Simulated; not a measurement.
No+, 101 electrons, occupied as [Rn] 5f13 6d1 7s1 (not the ground configuration).

Method: scalar-relativistic Kohn-Sham, r2SCAN, spin-polarised, spherical densities, finite nucleus; open shells are filled with parallel spins first (spin-orbit coupling, left out, can overturn this in heavy ions); meta-GGA in the generalised Kohn-Sham scheme; Fermi nuclear charge, rms radius 5.9 fm (estimated from 0.836 A^(1/3) + 0.57 fm); computed with a radial shooting solver on a logarithmic mesh with Libxc functionals.

Energy parts (eV):
| part | energy |
|---|---|
| total | -994455.18 |
| kinetic | 1229039.83 |
| electron-nucleus | -2571617.32 |
| Hartree | 363663.78 |
| exchange-correlation | -15541.46 |

Orbitals (lengths in bohr, moments of r in powers of bohr; r(max) is where P^2 peaks):
orbital,occ.,eigenvalue (eV),r(max)
1s up,1,-150108.2,0.006631
1s down,1,-150108.2,0.006631
2s up,1,-29296.03,0.04083
2s down,1,-29296.00,0.04083
2p up,3,-23319.89,0.03612
2p down,3,-23319.87,0.03612
3s up,1,-7656.062,0.1165
3s down,1,-7655.834,0.1165
3p up,3,-6030.667,0.1220
3p down,3,-6030.420,0.1220
3d up,5,-4837.853,0.1005
3d down,5,-4837.652,0.1005
4s up,1,-2078.328,0.2584
4s down,1,-2078.206,0.2584
4p up,3,-1548.512,0.2812
4p down,3,-1548.436,0.2812
4d up,5,-1091.602,0.2837
4d down,5,-1091.501,0.2838
4f up,7,-636.2974,0.2425
4f down,7,-636.0937,0.2425
5s up,1,-491.0014,0.5250
5s down,1,-490.3821,0.5248
5p up,3,-321.2726,0.5890
5p down,3,-320.4532,0.5888
5d up,5,-162.9452,0.6541
5d down,5,-162.0040,0.6538
5f up,7,-18.4622,0.7787
5f down,6,-17.4659,0.7785
6s up,1,-76.8837,1.095
6s down,1,-76.0873,1.096
6p up,3,-37.3098,1.338
6p down,3,-36.4213,1.336
6d up,1,-7.8683,2.051
6d down,0,-6.0329,1.968
7s up,1,-11.5103,2.868
7s down,0,-8.9012,2.873

The highest occupied level is 6d up at -7.868 eV. The configuration is held as typed, so some empty levels lie below it. Summed over all electrons, <r^2> = 68.57 bohr^2, which gives a Langevin (diamagnetic) susceptibility term of -54.3 x 10^-6 cm^3/mol. Spin moment in Bohr magnetons: 3. The density falls to 0.001 e/bohr^3 at r = 4.47 bohr. The spin density at the nucleus is 429.1 e/bohr^3 (1s 2.0, 2s -1.1, 3s -9.9, 4s 14.7, 5s -33.0, 6s 12.8, 7s 443.5). The electron density at the nucleus is 1.636e+07 e/bohr^3 (large components only).

Time and hardware: the calculation behind this needed 0.44 s (wall time) on one thread (processor not recorded).
